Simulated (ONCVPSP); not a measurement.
# Mg (Z = 12): ONCV pseudisation with PBE, scalar-relativistic reference atom.

ONCVPSP 4.0.1 input, shortened (lines: element, Z, core and valence counts, functional; n l f; lmax; l rc ep ncon nbas qcut; lloc lpopt rc5 dvloc0; l nproj debl; icmod fcfact rcfact), PBE, scalar-relativistic:

```
  Mg 12.00    3    1        4      upf
    1    0    2.00
    2    0    2.00
    2    1    6.00
    3    0    0.50
    1
    0    2.25    0.00    4    7    2.60
    1    1.80    0.30    3    7    5.30
    4    5    1.30    0.00
    0    3    2.40
    1    2    0.70
    0    0.00    0.00
```

All-electron outer shells of the reference configuration (PBE, scalar-relativistic, ld1.x):

```csv
shell,level (eV),outermost node (bohr),outermost maximum (bohr)
2p,-60.96,–,0.48
3s,-15.01,0.89,2.26
```

What the tests gave:

```json
{
 "Cutoffs needed": "7.6 Ha and 21 Ha (the cutoffs (Ha) at which the residual kinetic energy of the hardest occupied pseudo-wave falls to 1 and 0.1 mHa per electron) The cutoffs count occupied waves only; projector 3 of the s channel, the hardest unoccupied one, needs 41 Ha at the loose tolerance.",
 "Ghost test": "no bound ghost flagged; GHOST(+) flagged for s at 182.3 eV",
 "Largest excitation error": "+178 meV (all-electron minus pseudo) for 3s2, out of 4 test configurations"
}
```

Generation and tests took about 1.9 s on one core of a shared server CPU.
